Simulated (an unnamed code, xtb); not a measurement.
Species: MoH2, charge 0, multiplicity 3. SMILES: [MoH2]

The triplet is not the ground state of MoH2, which is a quintet. The HF, PBE and B3LYP-D3(BJ) runs are unrestricted and heavily spin-contaminated (⟨S²⟩ = 3.03, 3.00 and 3.00, against 2 for a pure triplet), so their geometries are those of broken-symmetry solutions, not of a pure triplet.

Atoms: Mo1, H2, H3. Bonds: Mo1-H2, Mo1-H3.

Optimised bond lengths (Å) and angles (degrees) at several levels: GFN-FF with xtb; GFN2-xTB with xtb; HF/def2-TZVP with the unnamed code; PBE/def2-TZVP with the unnamed code; B3LYP-D3(BJ)/def2-TZVP with the unnamed code.

| coordinate | GFN-FF | GFN2-xTB | HF/def2-TZVP | PBE/def2-TZVP | B3LYP-D3(BJ)/def2-TZVP |
|---|---|---|---|---|---|
| Mo1-H2 | 1.596 | 1.620 | 1.751 | 1.697 | 1.702 |
| H2-Mo1-H3 | 127.6 | 162.9 | 113.3 | 110.3 | 109.3 |
